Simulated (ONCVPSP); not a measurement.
Pr: ONCV pseudisation with PBEsol, scalar-relativistic reference atom.

ONCVPSP 4.0.1 input, shortened (lines: element, Z, core and valence counts, functional; n l f; lmax; l rc ep ncon nbas qcut; lloc lpopt rc5 dvloc0; l nproj debl; icmod fcfact rcfact), PBEsol, scalar-relativistic:

```
  Pr 59.00   10    4  -116133      upf
    1    0    2.00
    2    0    2.00
    2    1    6.00
    3    0    2.00
    3    1    6.00
    3    2   10.00
    4    0    2.00
    4    1    6.00
    4    2   10.00
    5    0    2.00
    4    3    3.00
    5    1    6.00
    5    2    1.00
    6    0    1.00
    3
    0    3.40    0.00    4    8    2.40
    1    2.05    0.00    3    8    4.20
    2    3.30    0.00    4    9    4.60
    3    1.25    0.00    5   10   12.40
    4    1    1.00    0.00
    0    2    3.30
    1    1    3.30
    2    2    0.60
    3    2    2.80
    3    2.50    1.60
```

All-electron outer shells of the reference configuration (PBEsol, scalar-relativistic, ld1.x):

| shell | level (eV) | outermost node (bohr) | outermost maximum (bohr) |
| --- | --- | --- | --- |
| 5s | -37.87 | 0.74 | 1.35 |
| 5p | -20.37 | 0.79 | 1.54 |
| 6s | -3.05 | 1.82 | 3.95 |
| 5d | -1.38 | 0.91 | 2.33 |
| 4f | -0.22 | – | 0.69 |

(1) Is a potential produced?

Answers

(1) No. ONCVPSP 4.0.1 stopped with "sratom123: lschfb convergence ERROR n,l,iter= 4 3 4": the all-electron bound-state solver failed for one shell.

Time and hardware: the ONCVPSP run behind this lasted 0.05 s of wall time on one thread (processor not recorded).
